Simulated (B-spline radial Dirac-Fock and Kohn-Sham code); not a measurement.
## Energy-loss ionisation edge M1 of Se

System: neutral selenium, configuration [Ar] 3d10 4s2 4p4. Calculated with a B-spline atomic structure program, using the first Born approximation with generalised oscillator strengths from a Dirac-Hartree-Slater potential (longitudinal and transverse terms; continuum final states only, so no white lines or fine structure). The edge is taken at 229.6 eV (tabulated value).

Input file task.json (cfg lists n, l and occupation; rrms is the nuclear radius in fm):

```json
{"items": [{
  "Z": 34,
  "q": 0,
  "cfg": [[1, 0, 2], [2, 0, 2], [2, 1, 6], [3, 0, 2], [3, 1, 6], [3, 2, 10], [4, 0, 2], [4, 1, 4]],
  "A": 80,
  "rrms": 4.14,
  "do": "eels",
  "beams": [[60, 5], [60, 20], [80, 20], [80, 50], [100, 5], [100, 10], [120, 5], [120, 10], [120, 20], [200, 5], [200, 10], [200, 50], [300, 5], [300, 10]],
  "edges": {"M1": 229.6}
}]}
```

Launch: `python xray2_run.py task.json out`

Generalised oscillator strength df/dE of the whole subshell in 10⁻³ per eV, against momentum transfer:

| q (1/a₀) | 15 eV above | 80 eV above | 200 eV above | 300 eV above |
| --- | --- | --- | --- | --- |
| 0.0400 | 1.93 | 1.69 | 1.20 | 0.919 |
| 0.0695 | 1.93 | 1.69 | 1.20 | 0.919 |
| 0.121 | 1.92 | 1.69 | 1.20 | 0.920 |
| 0.210 | 1.92 | 1.69 | 1.20 | 0.921 |
| 0.365 | 1.90 | 1.69 | 1.21 | 0.926 |
| 0.634 | 1.83 | 1.70 | 1.23 | 0.940 |
| 1.10 | 1.65 | 1.73 | 1.29 | 0.982 |
| 1.91 | 1.26 | 1.85 | 1.50 | 1.11 |
| 3.33 | 1.15 | 1.95 | 2.18 | 1.58 |
| 5.78 | 0.782 | 1.05 | 1.92 | 2.29 |
| 10.0 | 0.0234 | 0.0378 | 0.0858 | 0.153 |
| 17.5 | 0.00147 | 0.00192 | 0.00259 | 0.00309 |
| 30.3 | 2.32e-05 | 3.23e-05 | 4.96e-05 | 6.60e-05 |

As q goes to zero the values tend to the optical oscillator strength. At 300 eV above the edge the largest value on this grid is at q = 5.78 per a₀; a free electron at rest would take up the loss of 530 eV at q = 6.24 per a₀, where the Bethe ridge forms once the loss is well above the edge energy.
